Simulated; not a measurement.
Reaction (redistribution): `[SiH3][NH][AlH][Cl]` + `C#C[Si](F)(F)Cl` → `[F][AlH][NH][SiH3]` + `C#C[Si](F)(Cl)Cl`

Isolated molecules relaxed with PBE0-D4/def2-TZVP; ΔE leaves out vibrations. CBS: MP2 limit from def2 TZ/QZ plus the TZ coupled-cluster correction, frozen cores. Functionals use def2-TZVPP. B3LYP here is the variant with VWN-RPA as its local correlation; programs differ in this. HSE06 is defined as in plane-wave codes. One conformer a species, not always the lowest.

| level | ΔE (kcal/mol) | difference from CCSD(T)/CBS |
| --- | --- | --- |
| ωB97M-V | 7.1 | -0.1 |
| B3LYP | 7.1 | -0.1 |
| HSE06 | 7.0 | -0.2 |
| BHLYP | 8.4 | 1.2 |
| LC-ωPBE | 6.7 | -0.5 |
| HF/def2-SVP | 8.3 | 1.1 |
| MP2/def2-SVP | 5.2 | -2.0 |
| CCSD(T)/def2-SVP | 5.8 | -1.4 |
| MP2/def2-TZVPP | 6.5 | -0.7 |
| CCSD(T)/def2-TZVPP | 7.6 | 0.4 |
| CCSD(T)/CBS | 7.2 | 0 |

Largest T1 diagnostic among the species: 0.012.

At CCSD(T), def2-SVP lies −1.4 kcal/mol from the extrapolated value and def2-TZVPP +0.4 kcal/mol. From PBE to PBE0 (25 % exact exchange), in def2-TZVPP and without D4, ΔE moves by +1.1 kcal/mol.

CCSD(T)/CBS has its own doubt, a few kJ/mol and more with outer-core shells, so smaller differences from it don't rank the levels.

Wall-clock times of runs on species here (7 to 9 atoms): PBE0-D4/def2-TZVPP single point (4 runs), 1.6 to 5.5 s each; PBE0-D4/def2-TZVP vibrational analysis (4 runs), 66 s to 3.2 min each. They ran on 2 to 4 threads of Arm Neoverse V1 or Arm Neoverse V2 (where recorded). Some hosts were shared, so the times are rough. The program was a development build.
